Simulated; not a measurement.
The geometry has D5d symmetry (within 0.05 Å) and had no frequency check at the DFT level, so a distortion to lower symmetry isn't ruled out.

Cartesian coordinates (Å):
```xyz
24

Si    -0.9440     1.5185     0.8547
B      0.5926     1.5839    -0.4668
B     -0.5926    -1.5839     0.4668
B      1.0471    -0.9077     1.0760
B     -1.0471     0.9077    -1.0760
B      0.9326     0.8444     1.2228
B     -0.4968    -0.2890     1.6577
Si     0.9441    -1.5185    -0.8547
B     -0.9326    -0.8444    -1.2228
B      0.4968     0.2890    -1.6576
B      1.7204     0.2500    -0.2369
B     -1.7203    -0.2500     0.2369
H     -1.6450     2.6462     1.4894
H      0.9810     2.6799    -0.7711
H     -0.9810    -2.6799     0.7711
H      1.7707    -1.5449     1.7936
H     -1.7706     1.5449    -1.7936
H      1.5517     1.4388     2.0643
H     -0.8472    -0.4633     2.7941
H      1.6450    -2.6462    -1.4894
H     -1.5516    -1.4388    -2.0643
H      0.8472     0.4633    -2.7941
H      2.9006     0.3978    -0.4097
H     -2.9005    -0.3978     0.4097
```
Charge 0, multiplicity 1.

All values below come from frozen-core CCSD(T)/def2-SVPD // PBE0-D3(BJ)/def2-SVP.

```yaml
HF energy: -831.37812 Ha
MP2 correlation energy: -1.23963 Ha
```

### Question
Estimate the CCSD correlation energy, the (T) correction, the total energy and the T1 diagnostic.

### Answer

| Item | Value |
|---|---|
| CCSD correlation energy | -1.29770 Ha |
| (T) correction | -0.07231 Ha |
| CCSD(T) total energy | -832.74812 Ha |
| T1 diagnostic | 0.011 |
